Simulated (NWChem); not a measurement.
|  | SMILES | formula | geometry optimised at |
|---|---|---|---|
| A | [F][Cd][SiH3] | CdSiH3F | PBE0/def2-SVP |
| B | [Cd]([CH3])[OH] | CH4CdO | PBE0/def2-SVP |
| C | [InH2][N](C)C | C2H8InN | PBE0/def2-SVP |
| D | [F][Sn]([Cl])([Cl])[Cl] | SnCl3F | PBE0/def2-SVP |

Rank by dipole moment, lowest first, as NWChem gives it at TPSS/def2-SVP; def2 core potentials past Kr. Flexible species stand in one conformer each, which need not be the lowest.

C (0.47 D), D (0.91 D), B (1.81 D), A (2.27 D)
